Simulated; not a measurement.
Stretching the Si1–Cl3 bond in ClHSi (SMILES [SiH]Cl) (multiplicity 1 held, fragments rigid). Energies count from the point at 2.094 Å.
Geometry at that point (charge 0, multiplicity 1):
```xyz
3

Si     0.7871    -0.2262     0.7486
H      1.8307    -0.4936    -0.3325
Cl    -0.7559     0.2153    -0.5969
```

R- and RO- levels are restricted; in cc, def2 and unpolarised 6-31G sets they are followed outwards from rest. U- levels take the lowest unrestricted solution at each point, which mixes spins at long bonds. Active spaces are followed from a long bond inwards. Of the coupled-cluster curves, these end over 12 kcal/mol above U-CCSD(T), on another limit or by the restricted method's failure: R-CCSD/cc-pV(D+d)Z. Levels need not reach the same state.

Cores are frozen in the correlated methods.

Programs: an electronic-structure code with Gaussian orbitals. Each number belongs to the level named beside it.

Energies in eV.

```csv
R (Å),U-HF/cc-pV(D+d)Z,U-MP2/cc-pV(D+d)Z,R-SCS-MP2/cc-pV(D+d)Z,R-CCSD/cc-pV(D+d)Z,U-CCSD(T)/cc-pV(D+d)Z,"FIC-MRCISD+Q on CASSCF(6,4)/cc-pV(D+d)Z"
1.675,2.89,2.83,2.87,2.89,2.90,2.90
1.885,0.51,0.48,0.50,0.51,0.52,0.52
2.094,0.00,0.00,0.00,0.00,0.00,0.00
2.304,0.25,0.28,0.26,0.26,0.25,0.25
2.513,0.79,0.83,0.81,0.80,0.78,0.77
2.827,1.71,1.76,1.74,1.71,1.68,1.65
3.141,2.50,2.85,2.59,2.54,2.53,2.44
3.665,2.97,3.75,3.72,3.60,3.56,3.36
4.189,3.08,3.98,4.52,4.26,3.91,3.79
4.817,3.12,4.04,5.12,4.64,3.99,3.93
5.655,3.13,4.06,5.43,4.80,4.01,3.96
6.702,3.13,4.06,5.32,4.84,4.02,3.97
```

Doubts at one or more of the structures used: a spin-contaminated determinant (U-HF/cc-pV(D+d)Z, U-MP2/cc-pV(D+d)Z, U-CCSD(T)/cc-pV(D+d)Z); a restricted determinant that unrestricted orbitals would lower (R-SCS-MP2/cc-pV(D+d)Z, R-CCSD/cc-pV(D+d)Z); T1 above 0.05 (R-CCSD/cc-pV(D+d)Z, U-CCSD(T)/cc-pV(D+d)Z); other coupled-cluster roots lie near (R-CCSD/cc-pV(D+d)Z); active orbitals that take no part (FIC-MRCISD+Q on CASSCF(6,4)/cc-pV(D+d)Z).
